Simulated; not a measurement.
Removal energies from the curium ion Cm+, [Rn] 5f(5/2: 6, 7/2: 2) 7s1, by Delta-SCF beside the eigenvalue of the level emptied. Calculated with a radial shooting solver on a logarithmic mesh with Libxc functionals: Dirac Kohn-Sham, relativistic LDA (MacDonald-Vosko exchange, VWN5 correlation), spin-unpolarised, spherical densities, finite nucleus; Fermi nuclear charge, rms radius of each element as measured or else 0.836 A^(1/3) + 0.57 fm. Sub-shells are occupied by j as written (lower j first in brackets).

removed from                             final configuration  Delta-SCF (eV)  -eigenvalue (eV)
7s1/2                                [Rn] 5f(5/2: 6, 7/2: 2)          12.203             9.372
5f7/2                            [Rn] 5f(5/2: 6, 7/2: 1) 7s1          15.033             8.876
5f5/2                            [Rn] 5f(5/2: 5, 7/2: 2) 7s1          16.444            10.177
6p3/2         [Hg] 5f(5/2: 6, 7/2: 2) 6p(1/2: 2, 3/2: 3) 7s1          32.403            27.151

Run times: 5 timed runs behind this needed 0.19 to 0.2 s of wall time each (median 0.19 s), on one thread (processor not recorded).
